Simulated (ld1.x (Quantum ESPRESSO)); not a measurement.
Ar (Z = 18): TM pseudisation with LDA (PZ), scalar-relativistic reference atom.

argon, norm-conserving Troullier–Martins (Kleinman–Bylander form), made with ld1.x (Quantum ESPRESSO) 7.5 (LDA (PZ), scalar-relativistic). Core [Ne], reference 3s2 3p6. Waves: 3s (bound): rc 0.95 bohr; 3p (bound): rc 1.20 bohr; 3d channel at 0.05 Ry: rc 0.90 bohr. Local part: all-electron potential smoothed inside 0.95 bohr (lloc = -1). Core correction: Bessel-smoothed model core, default radius (core density twice the valence density).

Results:

```
Cutoffs needed           : 90 Ry and 200 Ry (the cutoffs (Ry, on a coarse ladder) from which the occupation-weighted sum of valence levels, in a spherical-Bessel basis at the reference potential, stays within 10 and 1 mRy of its value at 400 Ry)
Ghost test               : no extra level below or beside the all-electron valence levels (s, p, d, f tested) (spherical-Bessel basis up to 400 Ry, 20 bohr box)
Largest excitation error : +352 meV (all-electron minus pseudo) for 3s2 3p2, out of 6 test configurations
```

Generation and tests took about 2 s on one core of a shared server CPU.
